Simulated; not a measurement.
The numbers below are computed, except where a source is named.
These are the eigenvalues of the occupied orbitals of an atom or ion with whole-number occupations (eV). Code: a radial shooting solver on a logarithmic mesh with Libxc functionals. Model: Dirac Kohn-Sham, LDA (Slater exchange, Perdew-Wang correlation), spin-unpolarised, spherical densities, point nucleus.

| orbital | eigenvalue |
|---|---|
| 1s1/2 | -122013.7 |
| 2s1/2 | -22973.44 |
| 2p1/2 | -22166.56 |
| 2p3/2 | -17905.90 |
| 3s1/2 | -5837.392 |
| 3p1/2 | -5471.077 |
| 3p3/2 | -4483.828 |
| 3d3/2 | -3909.143 |
| 3d5/2 | -3711.278 |
| 4s1/2 | -1503.907 |
| 4p1/2 | -1338.082 |
| 4p3/2 | -1077.624 |
| 4d3/2 | -815.2038 |
| 4d5/2 | -767.6642 |
| 4f5/2 | -422.0379 |
| 4f7/2 | -409.4158 |
| 5s1/2 | -336.1848 |
| 5p1/2 | -270.6833 |
| 5p3/2 | -207.0587 |
| 5d3/2 | -111.5847 |
| 5d5/2 | -102.1566 |
| 6s1/2 | -49.7982 |
| 6p1/2 | -30.9912 |
| 6p3/2 | -21.0870 |
| 7s1/2 | -4.6972 |
| 5f5/2 | -3.3146 |
| 7p1/2 | -1.9979 |

Which element is it, and in what charge state? The configuration may be excited. Open shells, if any, fill j = l - 1/2 first.

Answer. Z = 94, plutonium, charge 0: Pu in [Rn] 5f6 7s1 7p1. The list shows which subshells hold electrons but not how many an open one holds; the 1s level, -4483.9 hartree, gives Z - s = 94.7 by -(Z - s)^2/2, which with screening and relativity narrows Z to a few neighbours, and the depths of the outer levels then fix element, charge and occupations together.

Time and hardware: the run behind this took 0.24 s (wall time) on one thread (processor not recorded).
